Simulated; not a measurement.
Consider the ligand exchange at the Si–C bond: `C=C[SiH](C)S` + silanol → `C[SiH](S)O[SiH3]` + ethylene.

Computed with an electronic-structure code on PBE0-D4/def2-TZVP structures; ΔE is electronic, products minus reactants. CBS: MP2 limit from def2 TZ/QZ plus the TZ coupled-cluster correction, frozen cores. This one scheme is used for every species. Functionals use def2-TZVPP. B3LYP here is the variant with VWN-RPA as its local correlation; programs differ in this. Each species was taken in one conformer, which may not be the lowest.

`C=C[SiH](C)S`:

Z-matrix (Å, degrees):
```
Si
C 1 1.856
S 1 2.147 2 110.5
C 1 1.864 2 112.8 3 117.3
H 1 1.489 2 106.9 3 -120.2
C 2 1.331 1 122.4 3 118.9
H 2 1.089 1 119.1 3 -60.4
H 3 1.343 1 94.6 2 -54.9
H 4 1.092 1 110.8 2 -58.5
H 4 1.092 1 110.9 2 -178.8
H 4 1.093 1 110.2 2 61.3
H 6 1.087 2 122.4 1 -179.8
H 6 1.087 2 121.5 1 0.2
```

`O[SiH3]`:

Z-matrix (Å, degrees):
```
Si
O 1 1.648
H 1 1.489 2 111.7
H 1 1.489 2 111.7 3 120.9
H 1 1.481 2 105.9 3 -119.6
H 2 0.957 1 117.9 3 -60.5
```

`C[SiH](S)O[SiH3]`:

Z-matrix (Å, degrees):
```
C
Si 1 1.854
H 1 1.093 2 110.9
H 1 1.093 2 110.1 3 119.7
H 1 1.092 2 110.8 3 -120.4
S 2 2.141 1 106.4 3 57.0
O 2 1.637 1 110.9 3 -63.9
H 2 1.482 1 112.6 3 176.9
H 6 1.344 2 94.5 1 170.4
Si 7 1.640 2 139.9 1 94.3
H 10 1.483 7 107.5 2 -171.7
H 10 1.486 7 110.7 2 -52.2
H 10 1.485 7 110.5 2 68.8
```

`C=C`:

```xyz
6

C    -0.467   -0.367   -0.292
C     0.467    0.367    0.292
H    -1.399    0.067   -0.637
H    -0.338   -1.432   -0.450
H     1.399   -0.067    0.637
H     0.338    1.432    0.450
```

```json
{"level": "PBE-D4", "ΔE (kJ/mol)": "-104.8", "difference from CCSD(T)/CBS": "12.6"}
{"level": "r2SCAN-D4", "ΔE (kJ/mol)": "-116.5", "difference from CCSD(T)/CBS": "0.9"}
{"level": "PBE0-D4", "ΔE (kJ/mol)": "-109.8", "difference from CCSD(T)/CBS": "7.6"}
{"level": "B3LYP-D4", "ΔE (kJ/mol)": "-120.6", "difference from CCSD(T)/CBS": "-3.2"}
{"level": "ωB97X-V", "ΔE (kJ/mol)": "-117.3", "difference from CCSD(T)/CBS": "0.1"}
{"level": "ωB97M-V", "ΔE (kJ/mol)": "-117.4", "difference from CCSD(T)/CBS": "0.0"}
{"level": "B2PLYP", "ΔE (kJ/mol)": "-118.7", "difference from CCSD(T)/CBS": "-1.3"}
{"level": "PBE", "ΔE (kJ/mol)": "-103.1", "difference from CCSD(T)/CBS": "14.3"}
{"level": "r2SCAN", "ΔE (kJ/mol)": "-116.1", "difference from CCSD(T)/CBS": "1.3"}
{"level": "PBE0", "ΔE (kJ/mol)": "-108.2", "difference from CCSD(T)/CBS": "9.2"}
{"level": "B3LYP", "ΔE (kJ/mol)": "-117.8", "difference from CCSD(T)/CBS": "-0.4"}
{"level": "HF/def2-TZVPP", "ΔE (kJ/mol)": "-133.1", "difference from CCSD(T)/CBS": "-15.7"}
{"level": "MP2/def2-TZVPP", "ΔE (kJ/mol)": "-115.3", "difference from CCSD(T)/CBS": "2.1"}
{"level": "SCS-MP2/def2-TZVPP", "ΔE (kJ/mol)": "-118.8", "difference from CCSD(T)/CBS": "-1.4"}
{"level": "CCSD/def2-TZVPP", "ΔE (kJ/mol)": "-119.7", "difference from CCSD(T)/CBS": "-2.3"}
{"level": "CCSD(T)/def2-TZVPP", "ΔE (kJ/mol)": "-117.0", "difference from CCSD(T)/CBS": "0.4"}
{"level": "HF/def2-QZVPP", "ΔE (kJ/mol)": "-134.7", "difference from CCSD(T)/CBS": "-17.3"}
{"level": "MP2/def2-QZVPP", "ΔE (kJ/mol)": "-116.1", "difference from CCSD(T)/CBS": "1.3"}
{"level": "SCS-MP2/def2-QZVPP", "ΔE (kJ/mol)": "-119.4", "difference from CCSD(T)/CBS": "-2.0"}
{"level": "HF/CBS(def2)", "ΔE (kJ/mol)": "-134.9", "difference from CCSD(T)/CBS": "-17.5"}
{"level": "MP2/CBS(def2)", "ΔE (kJ/mol)": "-115.7", "difference from CCSD(T)/CBS": "1.7"}
{"level": "CCSD/CBS(def2)", "ΔE (kJ/mol)": "-120.1", "difference from CCSD(T)/CBS": "-2.7"}
{"level": "CCSD(T)/CBS", "ΔE (kJ/mol)": "-117.4", "difference from CCSD(T)/CBS": "0"}
```

Largest T1 diagnostic among the species: 0.011.

From PBE to PBE0 (25 % exact exchange), in def2-TZVPP and without D4, ΔE moves by −5.1 kJ/mol. In def2-TZVPP, CCSD(T) changes the Hartree–Fock value by +16.1 kJ/mol (the triples alone add +2.7 kJ/mol) and MP2 changes it by +17.8 kJ/mol.

CCSD(T)/CBS has its own doubt, a few kJ/mol and more with outer-core shells, so smaller differences from it don't rank the levels.

Wall times of runs on species here (6 to 13 atoms): PBE-D4/def2-TZVPP single point (4 runs), 0.65 to 6 s each; PBE0-D4/def2-TZVPP single point (4 runs), 0.5 to 7 s each; B3LYP-D4/def2-TZVPP single point (4 runs), 0.85 to 12 s each; wB97M-V/def2-TZVPP single point (4 runs), 2 to 25 s each; PBE0-D4/def2-TZVP relaxation (4 runs), 2.9 s to 6.5 min each; CCSD(T)/def2-TZVPP single point (4 runs), 2.7 s to 6.8 min each. They ran on 2 to 4 threads of various AMD EPYC and Arm Neoverse processors (where recorded). Some hosts were shared, and the program was a development build.
